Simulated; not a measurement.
All-electron atom: Mt XXXIX in [Kr] 4d10 4f14 5s2 5p(1/2: 2, 3/2: 3) 5d(3/2: 4, 5/2: 0) (not the ground configuration).

All-electron calculation, Dirac Kohn-Sham, relativistic LDA (MacDonald-Vosko exchange, VWN5 correlation), spin-unpolarised, spherical densities, finite nucleus; Fermi nuclear charge, rms radius 6.02 fm (estimated from 0.836 A^(1/3) + 0.57 fm). Program: a radial shooting solver on a logarithmic mesh with Libxc functionals.

Energy parts (hartree):
| part | energy |
|---|---|
| total | -43095.7045 |
| kinetic | 59583.2636 |
| electron-nucleus | -114228.4728 |
| Hartree | 12004.5810 |
| exchange-correlation | -455.0763 |

Orbitals (lengths in bohr, moments of r in powers of bohr; <r^-3> diverges for s and p1/2; r(90%) holds 90 % of the orbital's charge):
| orbital | occ. | eigenvalue (hartree) | <1/r> | <r^-3> | <r^4> | r(90%) | small-component weight |
|---|---|---|---|---|---|---|---|
| 1s1/2 | 2 | -6522.368 | 172.3 | - | 7.600e-08 | 0.0197 | 1.90e-01 |
| 2s1/2 | 2 | -1345.621 | 45.69 | - | 9.293e-06 | 0.0688 | 4.67e-02 |
| 2p1/2 | 2 | -1310.404 | 46.05 | - | 4.931e-06 | 0.0583 | 4.71e-02 |
| 2p3/2 | 4 | -975.3536 | 27.72 | 65840 | 0.00001344 | 0.0753 | 3.64e-02 |
| 3s1/2 | 2 | -391.8369 | 16.18 | - | 0.0003306 | 0.167 | 1.64e-02 |
| 3p1/2 | 2 | -374.9546 | 16.17 | - | 0.0002683 | 0.159 | 1.65e-02 |
| 3p3/2 | 4 | -294.0910 | 11.28 | 17730 | 0.0005516 | 0.190 | 1.33e-02 |
| 3d3/2 | 4 | -267.8890 | 11.19 | 3218 | 0.0003322 | 0.168 | 1.32e-02 |
| 3d5/2 | 6 | -253.4487 | 10.41 | 2199 | 0.0004006 | 0.176 | 1.25e-02 |
| 4s1/2 | 2 | -141.8165 | 6.964 | - | 0.006086 | 0.344 | 6.44e-03 |
| 4p1/2 | 2 | -133.6607 | 6.883 | - | 0.005870 | 0.342 | 6.37e-03 |
| 4p3/2 | 4 | -110.4192 | 5.208 | 5245 | 0.01080 | 0.398 | 5.14e-03 |
| 4d3/2 | 4 | -97.74032 | 5.055 | 932.5 | 0.01013 | 0.393 | 4.93e-03 |
| 4d5/2 | 6 | -93.79614 | 4.778 | 616.4 | 0.01173 | 0.408 | 4.68e-03 |
| 4f5/2 | 6 | -77.16622 | 4.579 | 168.8 | 0.009305 | 0.387 | 4.35e-03 |
| 4f7/2 | 8 | -75.98872 | 4.476 | 153.9 | 0.009949 | 0.394 | 4.24e-03 |
| 5s1/2 | 2 | -66.13195 | 3.395 | - | 0.07408 | 0.639 | 2.68e-03 |
| 5p1/2 | 2 | -62.40044 | 3.314 | - | 0.07836 | 0.649 | 2.59e-03 |
| 5p3/2 | 3 | -54.72379 | 2.705 | 1800 | 0.1276 | 0.732 | 2.20e-03 |
| 5d3/2 | 4 | -49.04137 | 2.574 | 310.4 | 0.1436 | 0.757 | 2.04e-03 |
| 5d5/2 | 0 | -47.73769 | 2.475 | 206.9 | 0.1602 | 0.777 | 1.97e-03 |

The highest occupied level is 5d3/2 at -1334.5 eV. Summed over all electrons, <r^2> = 5.983 bohr^2, which gives a Langevin (diamagnetic) susceptibility term of -4.74 x 10^-6 cm^3/mol. The electron density at the nucleus is 2.615e+07 e/bohr^3. The density falls to 0.001 e/bohr^3 at r = 1.26 bohr.

Timing: the calculation behind this needed 0.1 s on one thread (processor not recorded).
